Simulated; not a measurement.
`Cl[SiH2]B1CN1`. The species carries charge 0 and has multiplicity 1.

```xyz
10

Cl   -2.284   -1.543   -1.379
Si   -1.800   -0.096    0.014
B     0.172    0.125    0.040
C     1.652   -0.402    0.087
N     1.204    0.984    0.036
H    -2.297   -0.557    1.336
H    -2.531    1.139   -0.366
H     2.134   -0.795   -0.807
H     2.102   -0.740    1.019
H     1.647    1.884    0.020
```

(1) List the harmonic frequencies (cm⁻¹, unscaled) at PBE0-D4/def2-TZVP. (An estimate is asked.)

(2) Is this a minimum?

(3) Give the ideal-gas thermochemistry at 298.15 K and 1 bar (rigid rotor, harmonic oscillator; point group C1, symmetry number 1).

(4) And at 400, 500, 600, 800 and 1000 K?

## Answers

(1) The calculation gave: 29, 85, 181, 268, 382, 437, 547, 557, 696, 828, 895, 931, 944, 963, 1013, 1135, 1167, 1489, 1602, 2225, 2231, 3082, 3157, 3677.

(2) Yes, all 24 modes are real.

(3) Zero-point energy 170.6 kJ/mol; H(298) − E = 191.4 kJ/mol; entropy 356.6 J/(mol·K), of which translation 166.9, rotation 115.5, vibration 74.2; G(298) − E = 85.1 kJ/mol. Modes under 100 cm⁻¹ are hindered rotations or soft bends, so the harmonic entropy is rough.

(4) 
```json
{"T (K)": "400", "H − E (kJ/mol)": "203.1", "S (J/mol/K)": "390.2", "G − E (kJ/mol)": "47.0"}
{"T (K)": "500", "H − E (kJ/mol)": "216.4", "S (J/mol/K)": "419.9", "G − E (kJ/mol)": "6.5"}
{"T (K)": "600", "H − E (kJ/mol)": "231.2", "S (J/mol/K)": "446.8", "G − E (kJ/mol)": "-36.9"}
{"T (K)": "800", "H − E (kJ/mol)": "264.0", "S (J/mol/K)": "493.9", "G − E (kJ/mol)": "-131.1"}
{"T (K)": "1000", "H − E (kJ/mol)": "299.9", "S (J/mol/K)": "533.9", "G − E (kJ/mol)": "-234.0"}
```

Wall times of runs on this molecule (10 atoms): PBE0-D4/def2-TZVP relaxation, 24 s; PBE0-D4/def2-TZVP vibrational analysis, 2.3 min. They ran on 4 threads of Arm Neoverse V1 (where recorded). Some hosts were shared, so the times are rough. The program was a development build.
